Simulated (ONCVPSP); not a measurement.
## uranium: excitation energies, all-electron against ONCV

ONCVPSP 4.0.1 input, shortened (lines: element, Z, core and valence counts, functional; n l f; lmax; l rc ep ncon nbas qcut; lloc lpopt rc5 dvloc0; l nproj debl; icmod fcfact rcfact), PBE, scalar-relativistic:

```
  U 92.00   13    5        4      upf
    1    0    2.00
    2    0    2.00
    2    1    6.00
    3    0    2.00
    3    1    6.00
    3    2   10.00
    4    0    2.00
    4    1    6.00
    4    2   10.00
    4    3   14.00
    5    0    2.00
    5    1    6.00
    5    2   10.00
    5    3    3.00
    6    0    2.00
    6    1    6.00
    6    2    1.00
    7    0    2.00
    3
    0    2.40    0.00    3    7    6.10
    1    2.30    0.00    5    8    5.30
    2    3.90    0.00    4    9    3.60
    3    1.80    0.00    4    9    9.70
    4    5    1.55   -1.00
    0    2    3.70
    1    2    0.50
    2    2    3.60
    3    2    0.50
    1    0.70    0.00
```

In the p channel the program set the typed energies aside and used -0.854, 0.250 Ha.

Energies are relative to the spin-unpolarised reference configuration 5f3 6s2 6p6 6d1 7s2; without spin polarisation the order of configurations can differ from experiment. Not all tests gave a result: 1 of 4 tests not solved or not reliable.

```json
{"valence configuration": "5f3 6s2 6p6 6d1 7s1", "charge": "+1", "ΔE all-electron (eV)": "6.706", "error AE − PS (meV)": "-4.6"}
{"valence configuration": "5f3 6s2 6p6 6d1 7s0", "charge": "+2", "ΔE all-electron (eV)": "18.754", "error AE − PS (meV)": "-16"}
{"valence configuration": "5f2 6s2 6p6 6d2 7s2", "charge": "0", "ΔE all-electron (eV)": "2.155", "error AE − PS (meV)": "-19"}
```

Note: ghosts flagged at negative energy: s at -33.2 eV; GHOST(+) flagged for p at 90.6 eV, d at 169.6 eV. A true bound ghost makes a file unfit for plane-wave use.

Run time: the ONCVPSP run behind this needed 7.5 s on one thread (processor not recorded).
